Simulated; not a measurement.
The numbers below are computed, except where a source is named.
All-electron atom: Ar+ in [Ne] 3s2 3p5.

Code: a radial shooting solver on a logarithmic mesh with Libxc functionals. Model: scalar-relativistic Kohn-Sham, PBEsol, spin-polarised, spherical densities, point nucleus; open shells are filled with parallel spins first.

Energy parts (eV):
| part | energy |
|---|---|
| total | -14365.026 |
| kinetic | 14438.434 |
| electron-nucleus | -34083.607 |
| Hartree | 6087.068 |
| exchange-correlation | -806.922 |

Orbitals (lengths in bohr, moments of r in powers of bohr; <r^-3> diverges for s and p1/2; r(max) is where P^2 peaks; r(90%) holds 90 % of the orbital's charge):
[
 {"orbital": "1s up", "occ.": "1", "eigenvalue (eV)": "-3129.821", "r(90%)": "0.153", "r(max)": "0.05612", "<r>": "0.08582", "<r^-3>": "-"},
 {"orbital": "1s down", "occ.": "1", "eigenvalue (eV)": "-3129.607", "r(90%)": "0.153", "r(max)": "0.05612", "<r>": "0.08581", "<r^-3>": "-"},
 {"orbital": "2s up", "occ.": "1", "eigenvalue (eV)": "-310.3918", "r(90%)": "0.647", "r(max)": "0.3389", "<r>": "0.4145", "<r^-3>": "-"},
 {"orbital": "2s down", "occ.": "1", "eigenvalue (eV)": "-310.1929", "r(90%)": "0.647", "r(max)": "0.3390", "<r>": "0.4144", "<r^-3>": "-"},
 {"orbital": "2p up", "occ.": "3", "eigenvalue (eV)": "-243.6726", "r(90%)": "0.624", "r(max)": "0.2808", "<r>": "0.3768", "<r^-3>": "126.7"},
 {"orbital": "2p down", "occ.": "3", "eigenvalue (eV)": "-243.3966", "r(90%)": "0.624", "r(max)": "0.2809", "<r>": "0.3768", "<r^-3>": "126.7"},
 {"orbital": "3s up", "occ.": "1", "eigenvalue (eV)": "-37.1109", "r(90%)": "2.06", "r(max)": "1.164", "<r>": "1.367", "<r^-3>": "-"},
 {"orbital": "3s down", "occ.": "1", "eigenvalue (eV)": "-36.0010", "r(90%)": "2.07", "r(max)": "1.164", "<r>": "1.372", "<r^-3>": "-"},
 {"orbital": "3p up", "occ.": "3", "eigenvalue (eV)": "-22.5460", "r(90%)": "2.40", "r(max)": "1.260", "<r>": "1.546", "<r^-3>": "11.47"},
 {"orbital": "3p down", "occ.": "2", "eigenvalue (eV)": "-21.5147", "r(90%)": "2.43", "r(max)": "1.263", "<r>": "1.560", "<r^-3>": "11.31"}
]

The highest occupied level is 3p down at -21.515 eV. Spin moment in Bohr magnetons: 1. Summed over all electrons, <r^2> = 20.08 bohr^2, which gives a Langevin (diamagnetic) susceptibility term of -15.9 x 10^-6 cm^3/mol. For comparison, the ionisation energy in NIST's Atomic Spectra Database is 27.630 eV (measured). In exact Kohn-Sham theory the highest level is minus the ionisation energy, but local and semilocal functionals leave it too shallow, through self-interaction and a potential that decays too fast; potentials with the right tail come closer.

The run behind this needed 0.1 s of wall time on one thread (processor not recorded).
